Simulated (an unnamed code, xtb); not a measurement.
Molecule: SnH, net charge 0, doublet state. SMILES: [SnH]

Atoms: Sn1, H2. Bonds: Sn1-H2.

Optimised bond lengths (Å) and angles (degrees) at several levels: GFN1-xTB with xtb; GFN2-xTB with xtb; SVWN5/def2-TZVP with the unnamed code; B3LYP-D3(BJ)/def2-TZVP with the unnamed code; MP2/def2-TZVP with the unnamed code.

```csv
coordinate,GFN1-xTB,GFN2-xTB,SVWN5/def2-TZVP,B3LYP-D3(BJ)/def2-TZVP,MP2/def2-TZVP
Sn1-H2,1.803,(withheld),1.782,1.786,1.772
```

**Question.** Fill in the missing entries.

**Answer.** 
- Sn1-H2, GFN2-xTB: 1.808
